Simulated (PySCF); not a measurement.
Isomers of [C6H7N2]- (charge -1), one GFN2-xTB conformer each. Single-point energies are computed at PBE0/pcSseg-1 (PySCF, gas phase, no added dispersion term), electronic only.

Question: Rank them by PBE0/pcSseg-1 energy, lowest first (kJ/mol).
A. `[CH3:1][CH:2]([CH3:3])[C-:4]([C:5]#[N:6])[C:7]#[N:8]` (charge -1) with C1–C2–C4–C5 -61°
B. `[CH2:1]=[CH:2][c:3]1[n-:4][cH:5][n:6][c:7]1[CH3:8]` (charge -1) with C1–C2–C3–N4 0°
C. `[CH2:1]=[C:2]([CH3:3])[c:4]1[cH:5][n-:6][cH:7][n:8]1` (charge -1) with C1–C2–C4–C5 180°

Answer: B (0.0), C (3.8), A (21.4).

Neighbours under 21 kJ/mol apart (C=Cc1[n-]cnc1C and C=C(C)c1c[n-]cn1; C=C(C)c1c[n-]cn1 and CC(C)[C-](C#N)C#N) can change places with a better method, another conformer or zero-point energy. GFN2-xTB itself gives, in the same order: 0.0, 1.8, 113.4. Both levels put the same isomer lowest; measured from each level's own lowest isomer, the values differ by up to 92.0 kJ/mol (CC(C)[C-](C#N)C#N: 113.4 against 21.4).

Time and hardware: 3 timed runs behind this (PBE0/pcSseg-1 NMR shielding; inputs of 15 atoms) needed 20 to 51 s of wall time each, on one thread of Arm Neoverse V2 (where recorded). Some hosts were shared with other jobs.
